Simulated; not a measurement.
Reaction (ligand exchange at a Zr–I bond): `[OH][Zr]([F])([Cl])[I]` + `CCO` → `CC[O][Zr]([OH])([F])[Cl]` + HI

Computed with an electronic-structure code on PBE0-D4/def2-TZVP structures; ΔE is electronic, products minus reactants. CCSD(T)/CBS adds triple-zeta CCSD(T) − MP2 to the extrapolated MP2 energy (def2 sets, frozen cores). Elements past krypton have def2 core potentials. For I, Zr outer-core shells are correlated without core-valence functions, which leaves a few kJ/mol of doubt a bond. One conformer a species, not always the lowest.

| level | ΔE (kJ/mol) |
| --- | --- |
| CCSD(T)/def2-SVP | -20.9 |
| HF/def2-TZVPP | 6.2 |
| CCSD/def2-TZVPP | -1.8 |
| MP2/CBS(def2) | 12.2 |

Problem. What does CCSD(T)/CBS give? (An estimate is asked.)

Solution. The calculation gave: +4.7 kJ/mol. The listed levels differ from it by -25.6, 1.5, -6.5, 7.5 kJ/mol.

Problem. What do rigid-rotor, harmonic-oscillator terms from PBE0-D4/def2-TZVP frequencies (298.15 K, 1 bar) make of the CCSD(T)/CBS value? (Estimate.)

Solution. The program gave: ΔZPE = -14.1 kJ/mol, ΔH = -6.7 kJ/mol, ΔS = -4 J/(mol·K), ΔG = -5.6 kJ/mol. Modes under 50 cm⁻¹ make the entropy rough.

Largest T1 diagnostic among the species: 0.016.

From BLYP to BHLYP (50 % exact exchange), in def2-TZVPP and without D4, ΔE moves by +7.5 kJ/mol. Leaving LDA and LC-ωPBE aside and taking each functional with its dispersion term where it has one, the values, not all of them listed here, spread over 20.4 kJ/mol, from CAM-B3LYP-D4 to PBE-QIDH. LDA lies −4.2 kJ/mol from PBE without D4.

CCSD(T)/CBS has its own doubt, a few kJ/mol and more with outer-core shells, so smaller differences from it don't rank the levels.

Wall-clock times of runs on species here (2 to 13 atoms): PBE0-D4/def2-TZVPP single point (4 runs), 0.35 to 4.8 s each on 2 to 4 threads, plus one NVIDIA H100 GPU for one of the runs; PBE0-D4/def2-TZVP vibrational analysis (4 runs), 3.6 s to 2.1 min each on 2 to 4 threads, plus one NVIDIA H100 GPU for one of the runs. They ran on AMD EPYC 7R13 or Intel Xeon Platinum 8259CL (where recorded). Some hosts and some GPUs were shared, and the program was a development build.
